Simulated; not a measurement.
Numerical settings for the berkelium ion Bk47+, [Kr] 4d10 4f4. Method: scalar-relativistic Kohn-Sham, r2SCAN, spin-polarised, spherical densities, finite nucleus; open shells are filled with parallel spins first (spin-orbit coupling, left out, can overturn this in heavy ions); meta-GGA in the generalised Kohn-Sham scheme; Fermi nuclear charge, rms radius 5.82 fm (estimated from 0.836 A^(1/3) + 0.57 fm); computed with a radial shooting solver on a logarithmic mesh with Libxc functionals. The defaults (mesh step 0.008 in ln r, mesh end at 40 bohr or more with all orbitals vanishing there, Anderson mixing 0.5 over 9 steps, residual threshold near 1e-9 with the energy settled to 1e-9 hartree or 1e-11 of itself, here a cap of 80 iterations) give E = -30630.081 hartree and 4f at -2397.3 eV in 10 iterations. Run on one thread of a shared host, so times are rough (Arm Neoverse N1): 0.23 s of CPU time, 0.23 s wall, 10 iterations on 2189 mesh points. Changes against that run (0 stands for a change within the tolerance of the run):

| setting | iterations | converged | E (mhartree) | e(4f) (meV) | CPU (s) |
|---|---|---|---|---|---|
| mesh step in ln r 0.012 | 10 | yes | +0.0122 | 0 | 0.16 |
| mesh step in ln r 0.12 | 2 | no | diverged | - | 0.01 |
| mesh step in ln r 0.05 | 10 | yes | -10.7 | -3.58 | 0.05 |
| mesh end (bohr) 1 | 10 | yes | +9.44 | +70.3 | 0.2 |
| mesh end (bohr) 5 | 10 | yes | 0 | 0 | 0.22 |
| residual threshold 0.001 | 10 | yes | 0 | 0 | 0.23 |
| residual threshold 1e-16 | 80 | no | 0 | -0.00609 | 0.77 |
| mixing 0.05 | 14 | yes | 0 | -0.00635 | 0.3 |
| linear mixing, mixing 0.5 | 23 | yes | 0 | -0.175 | 0.45 |
| linear mixing, mixing 0.8 | 11 | yes | +0.00164 | -0.17 | 0.24 |
| mixing history 3 | 13 | yes | +0.00471 | -0.104 | 0.28 |
| iteration cap 2 | 2 | no | +9.55e+04 | -1.01e+06 | 0.05 |

Settings that end as converged yet miss the energy by more than 1 mhartree: mesh step in ln r 0.05 (-0.0107 hartree); mesh end (bohr) 1 (+0.00944 hartree). A mesh that ends early acts as a hard wall.
